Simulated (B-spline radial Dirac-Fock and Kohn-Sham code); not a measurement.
# Elastic scattering of 521 eV positrons by the Bh atom

Calculated with a radial B-spline solver, using relativistic (Dirac) partial waves in the static field of the Dirac-Fock atom, without polarisation or absorption potentials.

Input of the calculation (task.json; shells as n, l, electrons):

```json
{"items": [{
  "Z": 107,
  "q": 0,
  "cfg": [[1, 0, 2], [2, 0, 2], [2, 1, 6], [3, 0, 2], [3, 1, 6], [3, 2, 10], [4, 0, 2], [4, 1, 6], [4, 2, 10], [4, 3, 14], [5, 0, 2], [5, 1, 6], [5, 2, 10], [5, 3, 14], [6, 0, 2], [6, 1, 6], [6, 2, 5], [7, 0, 2]],
  "A": 270,
  "rrms": 5.9733,
  "do": "elastic",
  "energies": [[521.0, 1]],
  "theta": [0, 0.5, 1, 2, 4, 8, 12, 16, 24, 32, 45, 60, 75, 90, 105, 120, 135, 150, 165, 180]
}]}
```

Command: `python xray2_run.py task.json out`

```
θ (°)  dσ/dΩ (a₀²/sr)
    0             142
  0.5             141
    1             139
    2             132
    4             106
    8            51.1
   12            20.6
   16            9.07
   24            2.95
   32            1.42
   45           0.614
   60           0.307
   75           0.183
   90           0.123
  105          0.0910
  120          0.0720
  135          0.0606
  150          0.0537
  165          0.0501
  180          0.0489
```

Q: What integrated cross sections go with this distribution?

A: The total elastic cross section is 14.0 a₀², the first transport cross section 1.78 a₀² and the second, weighted with (3/2) sin²θ, 3.14 a₀². The mean deflection is ⟨1 − cos θ⟩ = 0.127, and 3.4 % of the collisions scatter beyond 90°.
